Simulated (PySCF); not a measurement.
PySCF input (TPSSh/def2-TZVPD):

```python
from pyscf import gto, scf, dft

mol = gto.M(
    atom='''
    Si   -1.39887271   -0.16414786    0.47656893
    Ge    0.71829352    0.06818890   -0.28933928
    H    -2.04104576    0.15862180    1.79913044
    H    -2.52328256   -0.73141747   -0.34729843
    H     1.16315373    0.68882081    1.13506005
    ''',
    basis='def2-tzvpd',
    charge=-1,
    spin=0,
    verbose=4,
)

mf = dft.RKS(mol, xc='tpssh').density_fit(auxbasis='def2-universal-jkfit')
mf.grids.level = 3
mf.conv_tol = 1e-9
mf.max_cycle = 100
mf.max_memory = 1500
mf.kernel()
if not mf.converged:
    mf = mf.newton()
    mf.kernel(mf.make_rdm1())
mf.analyze()
```

End of the output:

```
Extra cycle  E= -2368.29179058854  delta_E= 9.91e-11  |g|= 1.64e-05  |ddm|= 2.86e-05
converged SCF energy = -2368.29179058854
**** SCF Summaries ****
Total Energy =                       -2368.291790588541062
Nuclear Repulsion Energy =             138.199670045349649
One-electron Energy =                -3583.936274784828584
Two-electron Energy =                 1077.444814150938100
Two-electron Coulomb Energy =         1178.619680714047718
DFT Exchange-Correlation Energy =     -101.174866563109632
HOMO-LUMO gap [eV] =                     2.955970576984563
**** MO energy ****
MO #1   energy= -398.236932127184  occ= 2
MO #2   energy= -65.7779303375765  occ= 2
MO #3   energy= -49.351514299501   occ= 2
MO #4   energy= -43.8441084924001  occ= 2
MO #5   energy= -43.8430932319347  occ= 2
MO #6   energy= -43.8424132343897  occ= 2
MO #7   energy= -5.91781455136197  occ= 2
MO #8   energy= -5.00957845036407  occ= 2
MO #9   energy= -4.08568905073393  occ= 2
MO #10  energy= -4.08325295189677  occ= 2
MO #11  energy= -4.08089565288393  occ= 2
MO #12  energy= -3.35741302214561  occ= 2
MO #13  energy= -3.35643763538814  occ= 2
MO #14  energy= -3.35478279606809  occ= 2
MO #15  energy= -0.918842654713219 occ= 2
MO #16  energy= -0.917974345621652 occ= 2
MO #17  energy= -0.916165531404532 occ= 2
MO #18  energy= -0.916015890209621 occ= 2
MO #19  energy= -0.914164652322197 occ= 2
MO #20  energy= -0.327775216590958 occ= 2
MO #21  energy= -0.249929950497036 occ= 2
MO #22  energy= -0.152224460444982 occ= 2
MO #23  energy= -0.0850717149515301 occ= 2
MO #24  energy= -0.0306570368144232 occ= 2
MO #25  energy= 0.00437027320275796 occ= 2
MO #26  energy= 0.113000189180282  occ= 0
MO #27  energy= 0.146723438426855  occ= 0
MO #28  energy= 0.156773126902592  occ= 0
MO #29  energy= 0.178428248401922  occ= 0
MO #30  energy= 0.20455782700136   occ= 0
MO #31  energy= 0.212805859914032  occ= 0
MO #32  energy= 0.218473089408909  occ= 0
MO #33  energy= 0.223750912082955  occ= 0
MO #34  energy= 0.22698841194962   occ= 0
MO #35  energy= 0.241834974990613  occ= 0
MO #36  energy= 0.250879976203549  occ= 0
MO #37  energy= 0.253550751490051  occ= 0
MO #38  energy= 0.261402730816338  occ= 0
MO #39  energy= 0.272752912317241  occ= 0
MO #40  energy= 0.299116972128102  occ= 0
MO #41  energy= 0.310278282125743  occ= 0
MO #42  energy= 0.330370723984707  occ= 0
MO #43  energy= 0.354922355589526  occ= 0
MO #44  energy= 0.357176896994521  occ= 0
MO #45  energy= 0.373530098566883  occ= 0
MO #46  energy= 0.397607312350139  occ= 0
MO #47  energy= 0.399888285596293  occ= 0
MO #48  energy= 0.416881079261215  occ= 0
MO #49  energy= 0.427378138891182  occ= 0
MO #50  energy= 0.4342430724736    occ= 0
MO #51  energy= 0.442523903326648  occ= 0
MO #52  energy= 0.450462858628498  occ= 0
MO #53  energy= 0.454258732103165  occ= 0
MO #54  energy= 0.480922518003652  occ= 0
MO #55  energy= 0.487853538439882  occ= 0
MO #56  energy= 0.496085705857989  occ= 0
MO #57  energy= 0.547832409539024  occ= 0
MO #58  energy= 0.55033076679645   occ= 0
MO #59  energy= 0.55156981658287   occ= 0
MO #60  energy= 0.591616018085471  occ= 0
MO #61  energy= 0.613319273300659  occ= 0
MO #62  energy= 0.619061084005989  occ= 0
MO #63  energy= 0.633684377997456  occ= 0
MO #64  energy= 0.666988522229877  occ= 0
MO #65  energy= 0.683294371055098  occ= 0
MO #66  energy= 0.706250161655181  occ= 0
MO #67  energy= 0.725570074375916  occ= 0
MO #68  energy= 0.761623324063466  occ= 0
MO #69  energy= 0.799365240688159  occ= 0
MO #70  energy= 0.859393211314849  occ= 0
MO #71  energy= 0.906586031057777  occ= 0
MO #72  energy= 0.914368884202624  occ= 0
MO #73  energy= 1.11264146361077   occ= 0
MO #74  energy= 1.12147932895189   occ= 0
MO #75  energy= 1.14353420964969   occ= 0
MO #76  energy= 1.18041254148466   occ= 0
MO #77  energy= 1.2017526045665    occ= 0
MO #78  energy= 1.21906098584311   occ= 0
MO #79  energy= 1.2250131076327    occ= 0
MO #80  energy= 1.27124084810366   occ= 0
MO #81  energy= 1.28169979150661   occ= 0
MO #82  energy= 1.286620956563     occ= 0
MO #83  energy= 1.29964848503856   occ= 0
MO #84  energy= 1.30168573409003   occ= 0
MO #85  energy= 1.35218087092608   occ= 0
MO #86  energy= 1.3645028486562    occ= 0
MO #87  energy= 1.37266889937909   occ= 0
MO #88  energy= 1.38952364227244   occ= 0
MO #89  energy= 1.42947354588912   occ= 0
MO #90  energy= 1.4307496860624    occ= 0
MO #91  energy= 1.45905319270095   occ= 0
MO #92  energy= 1.46713667214857   occ= 0
MO #93  energy= 1.51608485707713   occ= 0
MO #94  energy= 1.5963456324266    occ= 0
MO #95  energy= 1.6716672603622    occ= 0
MO #96  energy= 1.72278118314034   occ= 0
MO #97  energy= 1.75316387577968   occ= 0
MO #98  energy= 1.79119535113885   occ= 0
MO #99  energy= 1.94518494255658   occ= 0
MO #100 energy= 2.05288935584192   occ= 0
MO #101 energy= 2.09497437783353   occ= 0
MO #102 energy= 2.12104584342604   occ= 0
MO #103 energy= 2.14469946161498   occ= 0
MO #104 energy= 2.19707964678437   occ= 0
MO #105 energy= 2.32920175264764   occ= 0
MO #106 energy= 2.56114797659566   occ= 0
MO #107 energy= 2.70712984498897   occ= 0
MO #108 energy= 2.73845074067003   occ= 0
MO #109 energy= 2.91538483583503   occ= 0
MO #110 energy= 2.96308630000533   occ= 0
MO #111 energy= 2.99082793809701   occ= 0
MO #112 energy= 3.03517416826674   occ= 0
MO #113 energy= 3.0779097325217    occ= 0
MO #114 energy= 3.1146313842019    occ= 0
MO #115 energy= 3.19655956153746   occ= 0
MO #116 energy= 3.2181136376009    occ= 0
MO #117 energy= 4.03272344692659   occ= 0
MO #118 energy= 4.37842479169734   occ= 0
MO #119 energy= 4.59964677235296   occ= 0
MO #120 energy= 5.58338923217309   occ= 0
MO #121 energy= 6.23828109791412   occ= 0
MO #122 energy= 6.45874671132505   occ= 0
MO #123 energy= 6.57036005559958   occ= 0
MO #124 energy= 10.5019520646019   occ= 0
 ** Mulliken pop on meta-lowdin orthogonal AOs  **
 ** Mulliken pop  **
pop of  0 Si 1s           1.99999
pop of  0 Si 2s           1.99975
pop of  0 Si 3s           1.18608
pop of  0 Si 4s           0.00274
pop of  0 Si 5s           0.00106
pop of  0 Si 6s           0.00056
pop of  0 Si 2px          1.99988
pop of  0 Si 2py          1.99987
pop of  0 Si 2pz          1.99987
pop of  0 Si 3px          0.93434
pop of  0 Si 3py          1.10067
pop of  0 Si 3pz          0.85611
pop of  0 Si 4px          0.00399
pop of  0 Si 4py          0.00843
pop of  0 Si 4pz          0.00420
pop of  0 Si 5px          0.00032
pop of  0 Si 5py          0.00054
pop of  0 Si 5pz          0.00072
pop of  0 Si 6px          0.00004
pop of  0 Si 6py          0.00006
pop of  0 Si 6pz          0.00005
pop of  0 Si 3dxy         0.00330
pop of  0 Si 3dyz         0.00178
pop of  0 Si 3dz^2        0.00283
pop of  0 Si 3dxz         0.00817
pop of  0 Si 3dx2-y2      0.00195
pop of  0 Si 4dxy         0.00031
pop of  0 Si 4dyz         0.00023
pop of  0 Si 4dz^2        0.00068
pop of  0 Si 4dxz         0.00155
pop of  0 Si 4dx2-y2      0.00047
pop of  0 Si 5dxy         0.00027
pop of  0 Si 5dyz         0.00009
pop of  0 Si 5dz^2        0.00027
pop of  0 Si 5dxz         0.00169
pop of  0 Si 5dx2-y2      0.00019
pop of  0 Si 4f-3         0.00037
pop of  0 Si 4f-2         0.00027
pop of  0 Si 4f-1         0.00005
pop of  0 Si 4f+0         0.00030
pop of  0 Si 4f+1         0.00036
pop of  0 Si 4f+2         0.00048
pop of  0 Si 4f+3         0.00038
pop of  1 Ge 1s           1.99998
pop of  1 Ge 2s           1.99970
pop of  1 Ge 3s           1.99903
pop of  1 Ge 4s           1.65613
pop of  1 Ge 5s           0.01143
pop of  1 Ge 6s           0.00141
pop of  1 Ge 7s           0.00042
pop of  1 Ge 2px          1.99995
pop of  1 Ge 2py          1.99995
pop of  1 Ge 2pz          1.99995
pop of  1 Ge 3px          1.99980
pop of  1 Ge 3py          1.99982
pop of  1 Ge 3pz          1.99983
pop of  1 Ge 4px          0.90351
pop of  1 Ge 4py          0.83349
pop of  1 Ge 4pz          1.06620
pop of  1 Ge 5px          0.00305
pop of  1 Ge 5py          0.00231
pop of  1 Ge 5pz          0.00388
pop of  1 Ge 6px          0.00030
pop of  1 Ge 6py          0.00036
pop of  1 Ge 6pz          0.00053
pop of  1 Ge 3dxy         1.99924
pop of  1 Ge 3dyz         1.99924
pop of  1 Ge 3dz^2        1.99914
pop of  1 Ge 3dxz         1.99904
pop of  1 Ge 3dx2-y2      1.99914
pop of  1 Ge 4dxy         0.00165
pop of  1 Ge 4dyz         0.00199
pop of  1 Ge 4dz^2        0.00263
pop of  1 Ge 4dxz         0.00172
pop of  1 Ge 4dx2-y2      0.00175
pop of  1 Ge 5dxy         0.00100
pop of  1 Ge 5dyz         0.00123
pop of  1 Ge 5dz^2        0.00148
pop of  1 Ge 5dxz         0.00091
pop of  1 Ge 5dx2-y2      0.00105
pop of  1 Ge 6dxy         0.00011
pop of  1 Ge 6dyz         0.00012
pop of  1 Ge 6dz^2        0.00017
pop of  1 Ge 6dxz         0.00025
pop of  1 Ge 6dx2-y2      0.00016
pop of  1 Ge 7dxy         0.00019
pop of  1 Ge 7dyz         0.00018
pop of  1 Ge 7dz^2        0.00009
pop of  1 Ge 7dxz         0.00067
pop of  1 Ge 7dx2-y2      0.00006
pop of  1 Ge 4f-3         0.00016
pop of  1 Ge 4f-2         0.00010
pop of  1 Ge 4f-1         0.00014
pop of  1 Ge 4f+0         0.00003
pop of  1 Ge 4f+1         0.00022
pop of  1 Ge 4f+2         0.00025
pop of  1 Ge 4f+3         0.00029
pop of  2 H 1s            1.12215
pop of  2 H 2s            0.00223
pop of  2 H 3s            0.00113
pop of  2 H 2px           0.00046
pop of  2 H 2py           0.00053
pop of  2 H 2pz           0.00148
pop of  2 H 3px           0.00099
pop of  2 H 3py           0.00038
pop of  2 H 3pz           0.00091
pop of  3 H 1s            1.12604
pop of  3 H 2s            0.00199
pop of  3 H 3s            0.00087
pop of  3 H 2px           0.00099
pop of  3 H 2py           0.00071
pop of  3 H 2pz           0.00080
pop of  3 H 3px           0.00102
pop of  3 H 3py           0.00054
pop of  3 H 3pz           0.00067
pop of  4 H 1s            1.10679
pop of  4 H 2s            0.00215
pop of  4 H 3s            0.00092
pop of  4 H 2px           0.00019
pop of  4 H 2py           0.00088
pop of  4 H 2pz           0.00134
pop of  4 H 3px           0.00022
pop of  4 H 3py           0.00067
pop of  4 H 3pz           0.00227
 ** Mulliken atomic charges  **
charge of    0Si =     -0.12526
charge of    1Ge =     -0.49540
charge of    2H =     -0.13026
charge of    3H =     -0.13364
charge of    4H =     -0.11544

WARN: System has nonzero charge -1; the dipole moment is origin-dependent.
Location of origin: [0. 0. 0.]

Dipole moment(X, Y, Z, Debye):  0.94288,  0.04110, -0.51393
```

It need not be the lowest isomer of its formula. Whether it binds its extra electron was not tested at this geometry.
